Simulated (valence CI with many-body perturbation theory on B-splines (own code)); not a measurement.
At LXIV: calculated level list

Calculated by valence CI with perturbative core correlation (CI+MBPT): four valence electrons over a frozen Dirac-Fock core [Ar], radial functions for each j: 7 s, 7 p, 8 d, 6 f, 4 g, 1 h, with the one-electron correlation potential Σ1 (screened to all orders), the two-electron term Σ2, the three-electron term Σ3, Breit, model QED; selected single and double excitations, second order for the rest, scaled by the run's own slope (own B-spline code, finite nucleus).

No measured spectrum was set against this ion. As an estimate, large intervals hold to a few tenths of a per cent, small ones and those within an open d or f shell to about a per cent. Excitations out of the core, of the other parity, are not computed and may begin above about 291 eV (a cautious bound); beyond it only levels of the ground parity were kept, without lifetimes. Only levels of the ground parity were solved; by the run's estimate the other parity begins above the list, which can be wrong where configurations are misplaced.

Levels 1 to 33 of 33, with energies above the lowest level, (3d3/2^4) J=0. "Leading %" is the weight of the configuration and term that name the level; weights of strongly mixed levels are sums over their largest components and can fall short. In the jj column 3d3/2^4 stands for four electrons in 3d with j = 3/2. Lifetimes count E1, E2, E3, M1 and M2 decay at the calculated energies, and are blank where another channel may lead or the interval is too uncertain; long ones can be off by a factor of two.

| No. | Configuration | Term | J | E (eV) | Leading % | Lifetime | Leading jj | Second component |
| --- | --- | --- | --- | --- | --- | --- | --- | --- |
| 1 | 3d4 | 3P | 0 | 0.00 | 61 |  | 3d3/2^4 (100 %) | 23 % 3d4 5D |
| 2 | 3d4 | 5D | 1 | 129.83 | 54 | 37.7 ns | 3d3/2^3 3d5/2 (100 %) | 46 % 3d4 3P |
| 3 | 3d4 | 3F | 4 | 143.22 | 28 |  | 3d3/2^3 3d5/2 (100 %) | 26 % 3d4 1G |
| 4 | 3d4 | 5D | 2 | 148.69 | 25 | 21.2 μs | 3d3/2^3 3d5/2 (98 %) | 21 % 3d4 1D |
| 5 | 3d4 | 3F | 3 | 152.32 | 32 |  | 3d3/2^3 3d5/2 (99 %) | 20 % 3d4 3G |
| 6 | 3d4 | 5D | 2 | 269.42 | 59 | 22.9 ns | 3d3/2^2 3d5/2^2 (99 %) | 14 % 3d4 3P |
| 7 | 3d4 | 5D | 0 | 269.96 | 68 | 17.2 ns | 3d3/2^2 3d5/2^2 (99 %) | 24 % 3d4 1S |
| 8 | 3d4 | 3H | 4 | 272.79 | 40 | 37.3 ns | 3d3/2^2 3d5/2^2 (99 %) | 32 % 3d4 5D |
| 9 | 3d4 | 5D | 3 | 275.60 | 48 | 38.1 ns | 3d3/2^2 3d5/2^2 (98 %) | 27 % 3d4 3G |
| 10 | 3d4 | 3H | 5 | 278.79 | 66 | 79.7 ns | 3d3/2^2 3d5/2^2 (100 %) | 34 % 3d4 3G |
| 11 | 3d4 | 1I | 6 | 281.71 | 56 |  | 3d3/2^2 3d5/2^2 (100 %) | 44 % 3d4 3H |
| 12 | 3d4 | 3D | 1 | 286.80 | 46 | 42.0 ns | 3d3/2^2 3d5/2^2 (99 %) | 38 % 3d4 3P |
| 13 | 3d4 | 3F | 3 | 288.94 | 45 | 60.3 ns | 3d3/2^2 3d5/2^2 (99 %) | 23 % 3d4 3G |
| 14 | 3d4 | 3G | 4 | 289.77 | 51 | 212 ns | 3d3/2^2 3d5/2^2 (99 %) | 42 % 3d4 1G |
| 15 | 3d4 | 3F | 2 | 292.57 | 34 |  | 3d3/2^2 3d5/2^2 (99 %) | 29 % 3d4 3P |
| 16 | 3d4 | 3F | 2 | 308.03 | 55 |  | 3d3/2^2 3d5/2^2 (99 %) | 27 % 3d4 3P |
| 17 | 3d4 | 3F | 4 | 314.29 | 65 |  | 3d3/2^2 3d5/2^2 (99 %) | 30 % 3d4 1G |
| 18 | 3d4 | 1D | 2 | 330.93 | 51 |  | 3d3/2^2 3d5/2^2 (98 %) | 25 % 3d4 3P |
| 19 | 3d4 | 1S | 0 | 352.51 | 56 |  | 3d3/2^2 3d5/2^2 (96 %) | 44 % 3d4 3P |
| 20 | 3d4 | 5D | 4 | 412.86 | 43 |  | 3d3/2 3d5/2^3 (99 %) | 24 % 3d4 3H |
| 21 | 3d4 | 3F | 3 | 414.63 | 40 |  | 3d3/2 3d5/2^3 (99 %) | 36 % 3d4 5D |
| 22 | 3d4 | 3D | 1 | 421.02 | 43 |  | 3d3/2 3d5/2^3 (99 %) | 30 % 3d4 3P |
| 23 | 3d4 | 3G | 5 | 421.58 | 66 |  | 3d3/2 3d5/2^3 (100 %) | 34 % 3d4 3H |
| 24 | 3d4 | 3H | 6 | 421.64 | 56 |  | 3d3/2 3d5/2^3 (100 %) | 44 % 3d4 1I |
| 25 | 3d4 | 3F | 2 | 432.01 | 45 |  | 3d3/2 3d5/2^3 (99 %) | 36 % 3d4 3P |
| 26 | 3d4 | 3D | 3 | 434.12 | 37 |  | 3d3/2 3d5/2^3 (100 %) | 29 % 3d4 1F |
| 27 | 3d4 | 1S | 0 | 442.99 | 66 |  | 3d3/2 3d5/2^3 (95 %) | 28 % 3d4 3P |
| 28 | 3d4 | 1G | 4 | 452.71 | 61 |  | 3d3/2 3d5/2^3 (99 %) | 25 % 3d4 3F |
| 29 | 3d4 | 3F | 3 | 452.88 | 63 |  | 3d3/2 3d5/2^3 (100 %) | 33 % 3d4 1F |
| 30 | 3d4 | 3P | 1 | 453.64 | 86 |  | 3d3/2 3d5/2^3 (100 %) | 11 % 3d4 3D |
| 31 | 3d4 | 1D | 2 | 457.50 | 54 |  | 3d3/2 3d5/2^3 (97 %) | 26 % 3d4 3P |
| 32 | 3d4 | 3F | 4 | 564.54 | 45 |  | 3d5/2^4 (99 %) | 20 % 3d4 1G |
| 33 | 3d4 | 1D | 2 | 576.44 | 29 |  | 3d5/2^4 (98 %) | 26 % 3d4 3P |

The ionisation energy to 3d3 2D_3/2 of the next ion comes out as 7068.8 eV (NIST: 7068 ± 19 eV (theoretical)). All 33 levels together are meant to be complete up to 290.86 eV.

Time and hardware: the calculation behind this needed 24 s on one thread of Intel Xeon at 2.3 GHz. The host was shared with other jobs, which can slow a run.
